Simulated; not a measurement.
Results of a calculation; reference values are marked as such.
All-electron atom: the radon ion Rn3+ in [Hg] 6p(up 2.25, down 0.75) (fractional occupations, a model configuration).

Code: a radial shooting solver on a logarithmic mesh with Libxc functionals. Model: scalar-relativistic Kohn-Sham, r2SCAN, spin-polarised, spherical densities, finite nucleus; meta-GGA in the generalised Kohn-Sham scheme; Fermi nuclear charge, rms radius 5.6915 fm.

Energy parts (hartree):
part                       energy
total                 -23547.9308
kinetic                26985.1871
electron-nucleus      -58968.5401
Hartree                 8854.4906
exchange-correlation    -419.0685

Orbitals (lengths in bohr, moments of r in powers of bohr):
\begin{tabular}{lrrrr}
orbital & occ. & eigenvalue (hartree) & <r^4> & <r> \\ \hline
1s up & 1 & -3627.191 & 2.787e-07 & 0.01504 \\
1s down & 1 & -3627.189 & 2.787e-07 & 0.01504 \\
2s up & 1 & -662.6827 & 0.00003937 & 0.06324 \\
2s down & 1 & -662.6824 & 0.00003937 & 0.06324 \\
2p up & 3 & -562.1805 & 0.00003380 & 0.05800 \\
2p down & 3 & -562.1792 & 0.00003380 & 0.05800 \\
3s up & 1 & -163.8855 & 0.001397 & 0.1630 \\
3s down & 1 & -163.8848 & 0.001397 & 0.1630 \\
3p up & 3 & -135.3528 & 0.001598 & 0.1659 \\
3p down & 3 & -135.3517 & 0.001598 & 0.1659 \\
3d up & 5 & -107.9112 & 0.001231 & 0.1506 \\
3d down & 5 & -107.9101 & 0.001231 & 0.1506 \\
4s up & 1 & -40.24221 & 0.02948 & 0.3565 \\
4s down & 1 & -40.24007 & 0.02948 & 0.3565 \\
4p up & 3 & -30.86251 & 0.03995 & 0.3813 \\
4p down & 3 & -30.86036 & 0.03994 & 0.3812 \\
4d up & 5 & -20.49155 & 0.05219 & 0.3986 \\
4d down & 5 & -20.48909 & 0.05217 & 0.3985 \\
4f up & 7 & -9.20885 & 0.07204 & 0.4072 \\
4f down & 7 & -9.20607 & 0.07201 & 0.4072 \\
5s up & 1 & -8.69348 & 0.6266 & 0.7708 \\
5s down & 1 & -8.68710 & 0.6274 & 0.7711 \\
5p up & 3 & -5.95721 & 1.059 & 0.8710 \\
5p down & 3 & -5.95302 & 1.055 & 0.8710 \\
5d up & 5 & -2.88875 & 2.729 & 1.071 \\
5d down & 5 & -2.88070 & 2.647 & 1.067 \\
6s up & 1 & -1.92018 & 18.35 & 1.791 \\
6s down & 1 & -1.85983 & 17.80 & 1.775 \\
6p up & 2.25 & -1.30716 & 38.38 & 2.151 \\
6p down & 0.75 & -1.23860 & 39.49 & 2.157 \\
\end{tabular}

The highest occupied level is 6p down at -33.704 eV. The density falls to 0.001 e/bohr^3 at r = 3.77 bohr. The electron density at the nucleus is 4.092e+06 e/bohr^3 (large components only). Spin moment in Bohr magnetons: 1.5. The spin density at the nucleus is -20.30 e/bohr^3 (1s -1.61, 2s 0.73, 3s 1.04, 4s 0.99, 5s 4.17, 6s -25.62). Summed over all electrons, <r^2> = 48.53 bohr^2, which gives a Langevin (diamagnetic) susceptibility term of -38.4 x 10^-6 cm^3/mol.

The calculation behind this needed 0.35 s of wall time on one thread (processor not recorded).
